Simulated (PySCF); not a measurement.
C7H7O, doublet, geometry from GFN2-xTB.

Input for PySCF:
```python
from pyscf import gto, scf, dft

mol = gto.M(
    atom='''
C    -2.81768532   -0.32396682   -0.28307830
C    -1.33807357   -0.15438107   -0.11596451
C    -0.45240414   -0.50055926   -1.12825950
C     0.91087715   -0.33804004   -0.99052910
C     1.44538695    0.18809075    0.19017884
O     2.79470630    0.33489593    0.29488929
C     0.54307014    0.51966633    1.16818007
C    -0.80371845    0.37218053    1.06496024
H    -3.04678168   -1.32160158   -0.65455207
H    -3.20055120    0.39872599   -1.00414380
H    -3.33746755   -0.17506653    0.65995238
H    -0.84191564   -0.90944101   -2.04981453
H     1.59798091   -0.60875677   -1.77773074
H     3.00717248    0.70565301    1.15923371
H    -1.46080448    0.65337680    1.87501403
''',
    basis='sto-3g',
    spin=1,
    verbose=3,
)

mf = dft.UKS(mol)
mf.xc = 'blyp'
mf.kernel()
```

### Question
What does this run give for the number of basis functions, nuclear repulsion energy?

### Answer

The number of basis functions comes out as 47 and the nuclear repulsion energy comes out as 332.5870 Eh.

The first follows from the atoms and the basis set, the second from the nuclear charges and positions. Neither depends on the functional or on the state on which the SCF converges.
